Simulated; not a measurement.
The numbers below are computed, except where a source is named.
A nucleus of charge 89.6 with 88 electrons, 88 electrons, occupied as [Rn] 7s2.

Code: a radial shooting solver on a logarithmic mesh with Libxc functionals. Model: scalar-relativistic Kohn-Sham, PBEsol, spin-polarised, spherical densities, finite nucleus; Fermi nuclear charge, rms radius 5.6697 fm.

Energy parts (eV):
total: -710986.30
kinetic: 826396.14
electron-nucleus: -1790258.03
Hartree: 264928.78
exchange-correlation: -12053.19

Orbitals (lengths in bohr, moments of r in powers of bohr):
| orbital | occ. | eigenvalue (eV) | <r> |
|---|---|---|---|
| 1s | 2 | -108714.8 | 0.01420 |
| 2s | 2 | -20136.91 | 0.05964 |
| 2p | 6 | -16891.18 | 0.05517 |
| 3s | 2 | -5046.551 | 0.1538 |
| 3p | 6 | -4138.714 | 0.1574 |
| 3d | 10 | -3315.682 | 0.1430 |
| 4s | 2 | -1271.950 | 0.3343 |
| 4p | 6 | -974.8850 | 0.3590 |
| 4d | 10 | -664.0818 | 0.3734 |
| 4f | 14 | -330.5816 | 0.3736 |
| 5s | 2 | -287.2266 | 0.7040 |
| 5p | 6 | -196.8993 | 0.7926 |
| 5d | 10 | -99.1282 | 0.9411 |
| 6s | 2 | -56.1484 | 1.552 |
| 6p | 6 | -34.1358 | 1.884 |
| 7s | 2 | -13.5677 | 3.616 |

The highest occupied level is 7s at -13.568 eV. The density falls to 0.001 e/bohr^3 at r = 4.93 bohr. Summed over all electrons, <r^2> = 79.21 bohr^2, which gives a Langevin (diamagnetic) susceptibility term of -62.7 x 10^-6 cm^3/mol.

Timing: the run behind this needed 0.25 s of wall time on one thread (processor not recorded).
